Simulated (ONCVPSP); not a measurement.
Pseudopotentials across the periodic table

Generated with ld1.x 7.5 (TM, RRKJ, ultrasoft, PAW), atompaw 4.2 or ONCVPSP 4.0.1. The cutoff is in Ry: for ld1.x and atompaw files where the sum of valence levels is converged to 10 mRy in a Bessel basis, for ONCV files where the hardest occupied wave has 1 mHa per electron of residual kinetic energy. The error is the largest all-electron minus pseudo excitation energy over each file’s own test configurations (ionisations up to +4, promotions, holes and added fractions of an electron), all of which were solved. The labels leave out finer settings (local radius, basis sizes, second energies), which also bear on the numbers. Spin-polarised tests are not counted. The rows are a selection from randomly drawn settings: files with unsolved tests, undetermined cutoffs or missed reference levels are left out.

A true bound ghost makes a file unfit for plane-wave use even where its test errors are small: the radial tests pick states by their node count and pass the ghost by.

| element | potential | cutoff (Ry) | largest error (meV) | bound ghosts |
| --- | --- | --- | --- | --- |
| N | ONCV, PBEsol, scalar-relativistic, rc 1.00/1.80 (sp), local smoothed, core correction yes, reference 2s2 2p1, qcut 6/9, projectors 2/1 | 175 | +250 | none |
| Ne | ONCV, BLYP, scalar-relativistic, rc 0.70/1.25/1.00 (spd), local smoothed, core correction no, reference 2s2 2p5, qcut 9.2/12.6/9.6, projectors 1/2/2 | 666 | +463 | none |
| Rh | ONCV, PBE, scalar-relativistic, rc 1.80/1.05/1.60 (spd), local smoothed, core correction no, reference 4s2 4p6 4d8 5s0.5, qcut 8.9/7/10.1, projectors 2/2/2 | 297 | -1.8 | none |
| Pd | ONCV, PBE, non-relativistic, rc 1.15/1.35/1.70 (spd), local smoothed, core correction no, reference 4s2 4p6 4d9.5, qcut 6.9/7.9/8.1, projectors 2/2/1 | 158 | -39 | none |
| In | ONCV, PBE, scalar-relativistic, rc 1.25/1.55/1.50 (spd), local smoothed, core correction yes, reference 4s2 4p6 4d10 5s1, qcut 9.7/7.1/11.7, projectors 2/2/2 | 81 | -5.3 | none |
| Tl | ONCV, LDA (Perdew-Wang 92), scalar-relativistic, rc 2.15/1.75 (sp), local smoothed, core correction yes, reference 6s1, qcut 2.4/4.5, projectors 3/2 | 62 | +376 | p |
| Fr | ONCV, PBE, fully relativistic, rc 2.55/4.00/3.15 (spd), local smoothed, core correction yes, reference 6s2 6p6 7p1, qcut 4.1/3.5/4, projectors 2/2/2 | 13 | +9.4 | none |
| Cm | ONCV, revPBE, non-relativistic, rc 2.25/1.80/4.00/1.15 (spdf), local smoothed, core correction yes, reference 5f7 6s2 6p6 6d1 7s2, qcut 4.1/4.6/4.7/11, projectors 2/2/1/2 | 141 | +6.8 | s, p, d |

Problem. Fill in the row for Am: ONCV, LDA (Perdew-Zunger), scalar-relativistic, rc 2.55/2.95/2.95 (spd), local smoothed, core correction no, reference 6s2 6p6 7s2, qcut 5/4.3/3.5, projectors 2/2/2.

Solution. cutoff 14 Ry, largest error -44 meV, bound ghosts: none.

Run times: 9 timed runs behind this took 1.6 to 7 s of wall time each (median 3.6 s), on one thread (processor not recorded).
